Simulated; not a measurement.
Reactions of CH6B2GeS, SMILES `SB[B]1[CH2][GeH2]1`.

Program: an electronic-structure code. Geometries: PBE0-D4/def2-TZVP. ΔE: electronic, gas phase. CBS: MP2 limit from def2 TZ/QZ plus the TZ coupled-cluster correction, frozen cores. This one scheme is used for every species, atoms too. For atomizations the MP2-based limit and the directly extrapolated one differ by several kJ/mol either way, and by 10 to 25 for some Ge, Se and Sn compounds, so smaller differences from it don't rank the levels. No spin–orbit coupling; open shells (•) take unrestricted orbitals. Spin–orbit coupling would lower the free atoms: a little for B, C, S; clearly for Ge. Bonds to Ge are less sure, by a few kJ/mol each and by 10 to 20 or more in all where they break to atoms, as the def2 sets lack core-valence functions. Scalar relativity is left out up to krypton. Each species was taken in one conformer, which may not be the lowest.

```json
{"reaction": "`SB[B]1[CH2][GeH2]1` + H–F → `FBS` + `[BH]1[CH2][GeH2]1`", "CCSD(T)/CBS(def2) (eV)": "-1.19"}
{"reaction": "`SB[B]1[CH2][GeH2]1` → 2 B• + C• + Ge• + 6 H• + S•", "CCSD(T)/CBS(def2) (eV)": "38.09"}
{"reaction": "`SB[B]1[CH2][GeH2]1` + `O[SiH3]` → `[SiH3]OBS` + `[BH]1[CH2][GeH2]1`", "CCSD(T)/CBS(def2) (eV)": "?"}
{"reaction": "`SB[B]1[CH2][GeH2]1` + H₂ → `[BH]1[CH2][GeH2]1` + `BS`", "CCSD(T)/CBS(def2) (eV)": "?"}
{"reaction": "`SB[B]1[CH2][GeH2]1` + NH₃ → `NBS` + `[BH]1[CH2][GeH2]1`", "CCSD(T)/CBS(def2) (eV)": "-1.06"}
{"reaction": "`SB[B]1[CH2][GeH2]1` + H–F → `F[B]1[CH2][GeH2]1` + `BS`", "CCSD(T)/CBS(def2) (eV)": "-1.02"}
{"reaction": "`SB[B]1[CH2][GeH2]1` + `CNC` → `CN(C)BS` + `[BH]1[CH2][GeH2]1`", "CCSD(T)/CBS(def2) (eV)": "?"}
{"reaction": "`SB[B]1[CH2][GeH2]1` + `N[SiH3]` → `[SiH3]NBS` + `[BH]1[CH2][GeH2]1`", "CCSD(T)/CBS(def2) (eV)": "-1.09"}
{"reaction": "`SB[B]1[CH2][GeH2]1` + CH₃NH₂ → `CNBS` + `[BH]1[CH2][GeH2]1`", "CCSD(T)/CBS(def2) (eV)": "-1.18"}
```

Q: Fill in the missing values. (Estimate.)

A: the program gave: `SB[B]1[CH2][GeH2]1` + `O[SiH3]` → `[SiH3]OBS` + `[BH]1[CH2][GeH2]1`: -1.13 eV; `SB[B]1[CH2][GeH2]1` + H₂ → `[BH]1[CH2][GeH2]1` + `BS`: -0.13 eV; `SB[B]1[CH2][GeH2]1` + `CNC` → `CN(C)BS` + `[BH]1[CH2][GeH2]1`: -1.20 eV.

Largest T1 diagnostic: 0.015, for `BS`.

Wall-clock times of runs on species here (2 to 13 atoms): PBE0-D4/def2-TZVP relaxation (17 runs), 0.15 s to 1.8 min each; PBE0-D4/def2-TZVP vibrational analysis (17 runs), 0.15 s to 3.3 min each. They ran on 2 to 4 threads of various AMD EPYC, Arm Neoverse and Intel Xeon processors (where recorded). Some hosts were shared, so the times are rough. The program was a development build.
